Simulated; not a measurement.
Reactions of `CC[Si](F)(F)F`.

Gas-phase electronic energies from the program, PBE0-D4/def2-TZVP geometries. CCSD(T)/CBS is the MP2 limit (def2-TZVPP, def2-QZVPP) plus CCSD(T) − MP2 in def2-TZVPP, frozen cores. This one scheme is used for every species, atoms too. DFT in def2-TZVPP. Open shells (•) are unrestricted, without spin–orbit coupling. Spin–orbit coupling would lower the free atoms: a little for C, F, Si. def2 core potentials past Kr. For I, Se, Sn outer-core shells are correlated without core-valence functions, so the limit isn't a true one: a few kJ/mol of doubt a bond, and 10 to 20 or more in all where bonds break to atoms. Scalar relativity is left out up to krypton. One conformer a species, not always the lowest.

```
                                                               reaction  ωB97M-V (kcal/mol)
`CC[Si](F)(F)F` + `F[Si](S)(Cl)Cl` → `CS[Si](F)(Cl)Cl` + `C[Si](F)(F)F`                -1.2
                                     `CC[Si](F)(F)F` → `CCF` + `F[Si]F`                88.5
                                    `CC[Si](F)(F)F` → `C[SiH2]C(F)(F)F`               138.3
        `CC[Si](F)(F)F` + `N[SiH2]CCl` → `CN[SiH2]CCl` + `C[Si](F)(F)F`                 6.4
                         `CC[Si](F)(F)F` + HI → `F[Si](F)(F)I` + ethane               -13.8
  `CC[Si](F)(F)F` + `[SeH][SnH3]` → `F[Si](F)(F)[SeH]` + `C[CH2][SnH3]`                14.4
                        `CC[Si](F)(F)F` + NH₃ → `N[Si](F)(F)F` + ethane               -15.4
                         `CC[Si](F)(F)F` + HCl → `CC[Si](F)(F)Cl` + H–F                12.5
                    `CC[Si](F)(F)F` + CH₃NH₂ → `CN[Si](F)(F)F` + ethane               -16.1
                             `CC[Si](F)(F)F` → 2 C• + 3 F• + 5 H• + Si•              1109.7
```

Problem. Give the CCSD(T)/CBS values in the same order. (An estimate is asked.)

Solution. Computed: -1.4, 92.9, 144.8, 6.6, -14.8, 13.7, -15.5, 12.3, -16.4, 1112.2 kcal/mol.

Largest T1 diagnostic: 0.015, for `F[Si]F`.

Wall times of runs on species here (2 to 13 atoms): PBE0-D4/def2-TZVPP single point (22 runs), 0.15 to 5.5 s each; wB97M-V/def2-TZVPP single point (22 runs), 0.55 to 24 s each; PBE0-D4/def2-TZVP relaxation (22 runs), 0.65 s to 1.9 min each; PBE0-D4/def2-TZVP vibrational analysis (20 runs), 1.2 s to 3.8 min each. They ran on 2 to 4 threads of various AMD EPYC, Arm Neoverse and Intel Xeon processors (where recorded). Some hosts were shared, and the program was a development build.
